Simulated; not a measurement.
Atomisation energy: 6 cases among silicon compounds with O, N or halogens, in kcal/mol. Geometries: B3LYP-D3(BJ)/def2-TZVP minima from the program, one conformer each, not searched for the lowest. Cores are frozen in the correlated levels unless marked. Open shells are spin-unrestricted. No spin-orbit coupling. Non-relativistic. Atomisation energies are electronic, to ground-state atoms; the column to compare with has the core term from cc-pwCVTZ added, other frozen-core levels have none. The column to compare with is coupled cluster with the program, a level with limits of its own, on species with small T1 and stable references: CCSD(T)/CBS(cc-pV(T+d)Z,cc-pV(Q+d)Z). CBS(X,Y): correlation extrapolated as X^-3; Hartree-Fock from the larger set.

The cases are a random draw of a share (10 cases) of this class's members that had been run, up to Cl and in the lowest spin state found, with this coupled-cluster level, T1 under 0.025 (0.045 for open shells), stable and nearly pure references and no caution of the program. Left out: atoms, ions and triplets as subjects, saddle points, species that the lists mark as multireference, runs with a caution of the program, species with a measured enthalpy of formation or without the core term.

```tsv
species (SMILES)	coupled cluster
C[Si](C)(C)O[SiH3]	1622.1
C[Si](C)(C)F [fluoro(trimethyl)silane]	1305.9
C[SiH](C)O[SiH](Cl)Cl	1356.2
[SiH3]CCCO[SiH3]	1548.6
C[SiH2][Si](N)(N)N	1433.8
C[Si](C)(O)O[SiH3]	1462.5
```

### Question
How does PBE/def2-TZVPD fare on this set: sign, size and spread of its differences?

### Answer
PBE lies above in 1 of 6 cases and within 1 kcal/mol in 1; its mean signed difference is -8.75, the median -10.85, the mean absolute difference 8.82, and the range -15.0 to 0.2 kcal/mol.
| species (SMILES) | difference of PBE/def2-TZVPD |
|---|---|
| C[Si](C)(C)O[SiH3] | -14.0 |
| C[Si](C)(C)F [fluoro(trimethyl)silane] | -2.0 |
| C[SiH](C)O[SiH](Cl)Cl | -13.2 |
| [SiH3]CCCO[SiH3] | -8.5 |
| C[SiH2][Si](N)(N)N | 0.2 |
| C[Si](C)(O)O[SiH3] | -15.0 |
